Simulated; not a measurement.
Input:

Input:
```yaml
crystal:
  periodic: [false, false, false]
  atoms:
    - {symbol: Hf, position_ang: [0.28608069, 0.20739972, -0.15815526]}
    - {symbol: O, position_ang: [-0.86987354, 1.27221407, -0.92475992]}
    - {symbol: Cl, position_ang: [-0.80228361, -1.47708780, 1.10501517]}
basis:
  gaussian:
    orbitals: def2-TZVP
hamiltonian:
  xc: {name: PBE0}
magnetization: {spin_polarized: true, initial_magnetization: 1}
```

**Question.** Predict the final energy.

**Answer.** -583.31976 Eh (PBE0/def2-TZVP). The basis has 108 functions.

The spin state was set by rule; other spins were not relaxed.
